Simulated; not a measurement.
Reactions of `C[SiH](C)[TeH]`.

Isolated molecules relaxed with PBE0-D4/def2-TZVP; ΔE leaves out vibrations. CCSD(T)/CBS adds triple-zeta CCSD(T) − MP2 to the extrapolated MP2 energy (def2 sets, frozen cores). This one scheme is used for every species, atoms too. For atomizations the MP2-based limit and the directly extrapolated one differ by several kJ/mol either way, and by 10 to 25 for some Ge, Se and Sn compounds, so smaller differences from it don't rank the levels. Functionals use def2-TZVPP. No spin–orbit coupling; open shells (•) take unrestricted orbitals. Spin–orbit coupling would lower the free atoms: a little for C, Si; strongly for Te. Elements past krypton have def2 core potentials. Bonds to Br, Ga, Ge, Sn, Te are less sure, by a few kJ/mol each and by 10 to 20 or more in all where they break to atoms, as the def2 sets lack core-valence functions. Scalar relativity is left out up to krypton. One conformer a species, not always the lowest.

```csv
reaction,B2PLYP (kJ/mol)
`C[SiH](C)[TeH]` + `[CH3][GaH][CH3]` → `[CH3][Ga]([CH3])[TeH]` + `C[SiH2]C`,-69
`C[SiH](C)[TeH]` + H₂ → `C[SiH2][TeH]` + CH₄,-30
`C[SiH](C)[TeH]` + H₂ → H₂Te + `C[SiH2]C`,38
`C[SiH](C)[TeH]` + HBr → `C[SiH](C)Br` + H₂Te,-45
`C[SiH](C)[TeH]` + `C[SiH2][NH][GeH3]` → `C[SiH2][N]([GeH3])[SiH](C)C` + H₂Te,-1
`C[SiH](C)[TeH]` + CH₃OH → `OC[TeH]` + `C[SiH2]C`,93
`C[SiH](C)[TeH]` + `[F][Sn][SH]` → `C[S][Sn][F]` + `C[SiH2][TeH]`,56
`C[SiH](C)[TeH]` → `[CH2]` (triplet) + `C[SiH2][TeH]`,469
`C[SiH](C)[TeH]` → 2 C• + 8 H• + Si• + Te•,4041
`C[SiH](C)[TeH]` + `[NH2][AlH2]` → `C[SiH](C)[NH][AlH2]` + H₂Te,3
```

Q: Give the CCSD(T)/CBS values in the same order. (Best estimate.)

A: The calculation gave: -65, -21, 51, -40, -6, 99, 59, 482, 4111, 9 kJ/mol.

Largest T1 diagnostic: 0.016, for `[F][Sn][SH]`.

Wall times of runs on species here (2 to 22 atoms): PBE0-D4/def2-TZVPP single point (19 runs), 0.05 to 4.7 s each on 2 to 4 threads, plus one NVIDIA H100 GPU for one of the runs; PBE0-D4/def2-TZVP vibrational analysis (17 runs), 0.15 s to 3.2 min each on 2 to 4 threads. They ran on various AMD EPYC, Arm Neoverse and Intel Xeon processors (where recorded). Some hosts and some GPUs were shared, and the program was a development build.
